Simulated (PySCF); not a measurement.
# Gas-phase XPS of Ni(AsH3)(CO)3, computed

Species: Ni(AsH3)(CO)3, C3H3AsNiO3 (singlet state).
Bonds: Ni1–As2, Ni1–C6, Ni1–C8, Ni1–C10, C6–O7, C8–O9, C10–O11. Hydrogens: H3, H4, H5 on As2.

Method used: delta-SCF UKS SCAN, pcX-2 on the ionised atom (unc-x2c-TZVPall on a metal), pcseg-1 elsewhere, spin-free X2C in PySCF 2.14.0. Vertical ΔSCF values, vacuum level as zero.

Q: List the computed XPS lines with their assignment.

A: 
| atom(s) | bonded to | level | binding energy (eV) | 2p1/2 (eV) | count |
| --- | --- | --- | --- | --- | --- |
| Ni1 | 3 C and As | Ni 2p3/2 | 859.65 | 877.24 | 1 |
| O7/O9/O11 | C | O 1s | 539.44 | – | 3 |
| C6/C8/C10 | O and Ni | C 1s | 293.16 | – | 3 |

Q: Which photon energy gives electrons from Ni 2p3/2 of Ni1 a kinetic energy of 20 eV, and what is their de Broglie wavelength?

A: hν = 859.65 + 20 = 879.65 eV, recoil neglected; λ = 12.264 Å/√(E/eV) = 2.74 Å.

Q: Which effective nuclear charge Zeff reproduces each element's mean 1s value in the hydrogen-like formula E = 13.606 eV × Zeff²?

A: C (Z = 6): mean 293.2 eV, Zeff = 4.64, Z − Zeff = 1.36; O (Z = 8): mean 539.4 eV, Zeff = 6.30, Z − Zeff = 1.70. Means run over the listed sites, weighted by atom count.

One atom of each set of topologically equivalent atoms was ionised and stands for the set; in this conformer not all members are related by symmetry, and their own values weren't computed. Spin contamination (⟨S²⟩ against 0.75 for a pure doublet) is marked for C 1s of C6/C8/C10 (0.94), which makes this value less certain. For 2p shells one spin-free hole was relaxed; a mean-field spin–orbit operator and the ground-state splitting of the three 2p orbitals were then diagonalised within the shell. The shell's mean is (2 × 2p3/2 + 2p1/2)/3, and the degeneracies 2j + 1 give areas of 2:1. 2p1/2 minus 2p3/2 (ligand field included): Ni 17.59 eV. Satellites of the metal's 2p lines aren't described. No level of arsenic is listed. Isolated species at its PBE0-D3(BJ)/def2-SVP geometry, gas phase. Metal 2p energies of this one-determinant scheme are less reliable than its 1s energies.

Time and hardware: the PySCF run behind this (11 atoms in its input) needed 42 s on one thread of Arm Neoverse V2, with a peak memory of 0.7 GiB. The host was shared, so the time is rough.
